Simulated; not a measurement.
The numbers below are computed, except where a source is named.
Numerical settings for the actinium ion Ac2+, [Rn] 7s1. Level of theory: Dirac Kohn-Sham, PBE, spin-unpolarised, spherical densities, point nucleus (a radial shooting solver on a logarithmic mesh with Libxc functionals). The defaults (mesh step 0.008 in ln r, mesh end at 40 bohr or more with all orbitals vanishing there, Anderson mixing 0.5 over 9 steps, residual threshold near 1e-9 with the energy settled to 1e-9 hartree or 1e-11 of itself, here a cap of 70 iterations) give E = -25785.457 hartree and 7s1/2 at -14.640 eV in 15 iterations. Times are rough (one thread of a shared host). Changes against that run (0 stands for a change within the tolerance of the run):

mesh step in ln r 0.12: iterations 4; converged no; E (mhartree) diverged; CPU (s) 0.01
mesh step in ln r 0.08: iterations 2; converged no; E (mhartree) diverged; CPU (s) 0.02
mesh step in ln r 0.2: iterations 4; converged no; E (mhartree) diverged; CPU (s) 0.01
mesh end (bohr) 3: iterations 14; converged level above zero; E (mhartree) +3.01e+03; e(7s1/2) (meV) +5.21e+04; CPU (s) 0.15
mesh end (bohr) 8: iterations 15; converged yes; E (mhartree) +2.33; e(7s1/2) (meV) +109; CPU (s) 0.18
residual threshold 0.001: iterations 9; converged yes; E (mhartree) 0; e(7s1/2) (meV) +0.474; CPU (s) 0.14
residual threshold 1e-05: iterations 10; converged yes; E (mhartree) 0; e(7s1/2) (meV) -0.0113; CPU (s) 0.15
mixing 0.2: iterations 17; converged yes; E (mhartree) 0; e(7s1/2) (meV) 0; CPU (s) 0.21
linear mixing, mixing 1: iterations 70; converged no; E (mhartree) +1.98e+03; e(7s1/2) (meV) +1.65e+03; CPU (s) 1.3
linear mixing, mixing 0.5: iterations 30; converged yes; E (mhartree) 0; e(7s1/2) (meV) 0; CPU (s) 0.3
mixing history 2: iterations 20; converged yes; E (mhartree) 0; e(7s1/2) (meV) 0; CPU (s) 0.22
iteration cap 5: iterations 5; converged no; E (mhartree) +0.306; e(7s1/2) (meV) -37.9; CPU (s) 0.08

Settled on a wrong energy, with an occupied level pushed above zero by the early mesh end: mesh end (bohr) 3 (+3.01 hartree). Apart from these: settings that end as converged yet miss the energy by more than 1 mhartree: mesh end (bohr) 8 (+0.00233 hartree). A mesh that ends early acts as a hard wall.

Hardware for the timed runs behind this: one thread of Arm Neoverse V2. The machines were shared with other jobs.
